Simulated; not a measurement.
The bromine ion Br2+, 33 electrons, occupied as [Ar] 3d10 4s2 4p3 (the NIST ground configuration).

All-electron calculation, scalar-relativistic Kohn-Sham, PBE, spin-polarised, spherical densities, finite nucleus; open shells are filled with parallel spins first; Fermi nuclear charge, rms radius 4.1629 fm. Program: a radial shooting solver on a logarithmic mesh with Libxc functionals.

Energy parts (hartree):
total: -2605.18274
kinetic: 2661.59556
electron-nucleus: -6253.62671
Hartree: 1078.32948
exchange-correlation: -91.48108

Orbitals (lengths in bohr, moments of r in powers of bohr; r(max) is where P^2 peaks):
orbital,occ.,eigenvalue (hartree),<r^4>,r(max),<r>
1s up,1,-490.3198,0.00001561,0.02792,0.04275
1s down,1,-490.3116,0.00001561,0.02791,0.04275
2s up,1,-64.57447,0.003102,0.1592,0.1895
2s down,1,-64.57017,0.003101,0.1592,0.1895
2p up,3,-57.06148,0.002250,0.1274,0.1654
2p down,3,-57.05383,0.002250,0.1274,0.1654
3s up,1,-9.63104,0.1945,0.4840,0.5514
3s down,1,-9.62026,0.1937,0.4841,0.5512
3p up,3,-7.25825,0.2358,0.4810,0.5641
3p down,3,-7.24600,0.2338,0.4812,0.5636
3d up,5,-3.33451,0.4073,0.4309,0.5904
3d down,5,-3.31850,0.3910,0.4309,0.5872
4s up,1,-1.58240,12.58,1.396,1.590
4s down,1,-1.46354,12.84,1.379,1.588
4p up,3,-1.08176,23.83,1.583,1.841
4p down,0,-0.96234,26.21,1.574,1.867

The highest occupied level is 4p up at -29.436 eV. For comparison, the ionisation energy in NIST's Atomic Spectra Database is 34.87 eV (measured). In exact Kohn-Sham theory the highest level is minus the ionisation energy, but local and semilocal functionals leave it too shallow, through self-interaction and a potential that decays too fast; potentials with the right tail come closer. The spin density at the nucleus is -1.394 e/bohr^3 (1s -0.429, 2s 0.139, 3s 0.100, 4s -1.204). The electron density at the nucleus is 4.5e+04 e/bohr^3 (large components only). Spin moment in Bohr magnetons: 3. Summed over all electrons, <r^2> = 24.87 bohr^2, which gives a Langevin (diamagnetic) susceptibility term of -19.7 x 10^-6 cm^3/mol. The density falls to 0.001 e/bohr^3 at r = 3.52 bohr.

Time and hardware: the run behind this needed 5.6 s of wall time on one thread (processor not recorded).
